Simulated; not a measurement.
Species: the seaborgium ion Sg3+. Configuration: [Rn] 5f14 6d3 (the NIST ground configuration).

All-electron calculation, Dirac Kohn-Sham, PBE, spin-unpolarised, spherical densities, point nucleus; open shells fill j = l - 1/2 first. Program: a radial shooting solver on a logarithmic mesh with Libxc functionals.

Energy parts (eV):
| part | energy |
|---|---|
| total | -1110944.57 |
| kinetic | 1519772.16 |
| electron-nucleus | -3013876.84 |
| Hartree | 400292.06 |
| exchange-correlation | -17131.96 |

Orbitals (lengths in bohr, moments of r in powers of bohr; <r^-3> diverges for s and p1/2; r(max) is where P^2 peaks):
1s1/2: occ. 2; eigenvalue (eV) -165967.8; <r^4> 8.679e-08; r(max) 0.006024; small-component weight 1.81e-01
2s1/2: occ. 2; eigenvalue (eV) -32862.79; <r^4> 0.00001085; r(max) 0.03827; small-component weight 4.39e-02
2p1/2: occ. 2; eigenvalue (eV) -31788.41; <r^4> 5.907e-06; r(max) 0.02593; small-component weight 4.41e-02
2p3/2: occ. 4; eigenvalue (eV) -23791.93; <r^4> 0.00001510; <r^-3> 59880; r(max) 0.03693; small-component weight 3.45e-02
3s1/2: occ. 2; eigenvalue (eV) -8675.263; <r^4> 0.0003885; r(max) 0.1094; small-component weight 1.53e-02
3p1/2: occ. 2; eigenvalue (eV) -8195.568; <r^4> 0.0003211; r(max) 0.1004; small-component weight 1.53e-02
3p3/2: occ. 4; eigenvalue (eV) -6285.688; <r^4> 0.0006324; <r^-3> 15840; r(max) 0.1218; small-component weight 1.25e-02
3d3/2: occ. 4; eigenvalue (eV) -5587.533; <r^4> 0.0003854; <r^-3> 2858; r(max) 0.09255; small-component weight 1.24e-02
3d5/2: occ. 6; eigenvalue (eV) -5240.823; <r^4> 0.0004608; <r^-3> 1994; r(max) 0.09794; small-component weight 1.17e-02
4s1/2: occ. 2; eigenvalue (eV) -2412.137; <r^4> 0.007416; r(max) 0.2425; small-component weight 5.86e-03
4p1/2: occ. 2; eigenvalue (eV) -2189.165; <r^4> 0.007309; r(max) 0.2376; small-component weight 5.75e-03
4p3/2: occ. 4; eigenvalue (eV) -1657.318; <r^4> 0.01318; <r^-3> 4516; r(max) 0.2774; small-component weight 4.66e-03
4d3/2: occ. 4; eigenvalue (eV) -1323.640; <r^4> 0.01280; <r^-3> 788.1; r(max) 0.2636; small-component weight 4.44e-03
4d5/2: occ. 6; eigenvalue (eV) -1233.379; <r^4> 0.01483; <r^-3> 531.7; r(max) 0.2742; small-component weight 4.20e-03
4f5/2: occ. 6; eigenvalue (eV) -794.0940; <r^4> 0.01285; <r^-3> 141.6; r(max) 0.2262; small-component weight 3.85e-03
4f7/2: occ. 8; eigenvalue (eV) -768.1960; <r^4> 0.01378; <r^-3> 129.7; r(max) 0.2307; small-component weight 3.76e-03
5s1/2: occ. 2; eigenvalue (eV) -605.2184; <r^4> 0.1138; r(max) 0.4878; small-component weight 2.13e-03
5p1/2: occ. 2; eigenvalue (eV) -510.5562; <r^4> 0.1286; r(max) 0.4956; small-component weight 2.01e-03
5p3/2: occ. 4; eigenvalue (eV) -365.6288; <r^4> 0.2344; <r^-3> 1221; r(max) 0.5727; small-component weight 1.58e-03
5d3/2: occ. 4; eigenvalue (eV) -231.6530; <r^4> 0.3351; <r^-3> 187.6; r(max) 0.5985; small-component weight 1.35e-03
5d5/2: occ. 6; eigenvalue (eV) -210.6859; <r^4> 0.3956; <r^-3> 123.7; r(max) 0.6215; small-component weight 1.26e-03
5f5/2: occ. 6; eigenvalue (eV) -58.3426; <r^4> 1.355; <r^-3> 21.16; r(max) 0.6977; small-component weight 8.01e-04
5f7/2: occ. 8; eigenvalue (eV) -54.6407; <r^4> 1.533; <r^-3> 18.85; r(max) 0.7122; small-component weight 7.64e-04
6s1/2: occ. 2; eigenvalue (eV) -117.6187; <r^4> 2.411; r(max) 0.9984; small-component weight 5.59e-04
6p1/2: occ. 2; eigenvalue (eV) -87.2095; <r^4> 3.555; r(max) 1.067; small-component weight 4.65e-04
6p3/2: occ. 4; eigenvalue (eV) -61.8372; <r^4> 7.727; <r^-3> 198.2; r(max) 1.275; small-component weight 3.15e-04
6d3/2: occ. 3; eigenvalue (eV) -29.7487; <r^4> 29.25; <r^-3> 17.15; r(max) 1.617; small-component weight 1.64e-04
6d5/2: occ. 0; eigenvalue (eV) -27.8927; <r^4> 36.03; <r^-3> 10.79; r(max) 1.707; small-component weight 1.46e-04

The highest occupied level is 6d3/2 at -29.749 eV. For comparison, the ionisation energy in NIST's Atomic Spectra Database is 35.5 eV (semi-empirical). In exact Kohn-Sham theory the highest level is minus the ionisation energy, but local and semilocal functionals leave it too shallow, through self-interaction and a potential that decays too fast; potentials with the right tail come closer.

Beside tabulated values, note that spin-unpolarised runs miss the spin-polarisation part of the exchange energy of open shells.

Run time: the calculation behind this took 0.35 s of wall time on one thread (processor not recorded).
